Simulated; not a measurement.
`CC(C)[O][Ga]([N](C)C)[N](C)C`, charge 0, multiplicity 1.

(1) Give a relaxed structure at PBE0-D4/def2-TZVP (the Gaussian-basis code of the program). (An estimate is asked.)

## Answers

(1) The calculation gave: 
Z-matrix (Å, degrees):
```
C
C 1 1.519
H 1 1.092 2 110.8
H 1 1.098 2 110.3 3 120.1
H 1 1.093 2 111.6 3 -120.8
O 2 1.408 1 111.5 3 -54.6
C 2 1.518 1 111.3 3 179.8
H 2 1.099 1 108.1 3 61.3
Ga 6 1.795 2 125.0 1 -46.3
H 7 1.092 2 110.4 1 178.5
H 7 1.093 2 110.9 1 -61.4
H 7 1.094 2 110.6 1 58.5
N 9 1.821 6 121.1 2 -70.8
N 9 1.816 6 114.9 2 113.4
C 13 1.438 9 124.1 6 161.6
C 13 1.439 9 122.7 6 -22.0
C 14 1.437 9 125.1 6 164.7
C 14 1.440 9 121.5 6 -15.0
H 15 1.092 13 111.3 9 -7.6
H 15 1.101 13 112.3 9 113.4
H 15 1.100 13 111.1 9 -126.9
H 16 1.101 13 111.5 9 -117.8
H 16 1.101 13 111.8 9 122.5
H 16 1.091 13 111.0 9 2.2
H 17 1.100 14 111.1 9 -124.5
H 17 1.091 14 111.3 9 -5.1
H 17 1.101 14 112.2 9 115.9
H 18 1.091 14 110.5 9 3.9
H 18 1.101 14 112.0 9 -116.9
H 18 1.100 14 111.2 9 123.4
```
This is one stationary point; other conformers may exist.

Wall-clock time of a run on this molecule (30 atoms): PBE0-D4/def2-TZVP relaxation, 34 s. It ran on one NVIDIA H100 GPU, with 11 threads of AMD EPYC 7R13. The host was shared, so the time is rough. The program was a development build.
